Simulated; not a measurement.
Mean bond length (Å) of eight compounds of closed-shell metals: PBE-D3(BJ) beside PBE0-D3(BJ), computed with an electronic-structure code for isolated molecules in the bases named; differences from unrounded values. The eight are the first of their class met in an unordered collection, after screening for sound electronic states; none was chosen by its value. Each level has its own optimised geometry.

```csv
molecule,basis,PBE0-D3(BJ),PBE-D3(BJ),difference
"CH4FGaO, SMILES [CH3][Ga]([OH])[F]",def2-SVP,1.391,1.403,0.013
"CH₆BeOSSi, SMILES C[S][Be][O][SiH3]",def2-SVP,1.457,1.468,0.010
"Ga(Cl)(Br)(OH) (BrClGaHO), SMILES [Br][Ga]([OH])[Cl]",def2-SVP,1.780,1.798,0.018
"CH4ClGaO, SMILES C[O][GaH][Cl]",def2-SVP,1.453,1.467,0.013
"Al(F)(Me)2(NH3) (C2H9AlFN), SMILES N.[CH3][Al]([CH3])[F] (of its parts, which are bonded in the computed structure), neutral, multiplicity 1",def2-SVP,1.337,1.347,0.010
"Al(AsH2)(Me)2 (C2H8AlAs), SMILES [CH3][Al]([AsH2])[CH3]",def2-SVP,1.457,1.468,0.011
"Al(H)(OMe)(OSiH3) (CH7AlO2Si), SMILES [O]([AlH][O][SiH3])C",def2-SVP,1.435,1.447,0.012
"Al(H)2(OH)(MeCN) (C₂H₆AlNO), SMILES CC#N.[OH][AlH2] (of its parts, which are bonded in the computed structure), neutral, multiplicity 1",def2-SVP,1.385,1.394,0.009
```

PBE-D3(BJ) lies below PBE0-D3(BJ) in 0 and above it in 8 of the eight; the mean signed difference is 0.012 and the largest 0.018 Å.
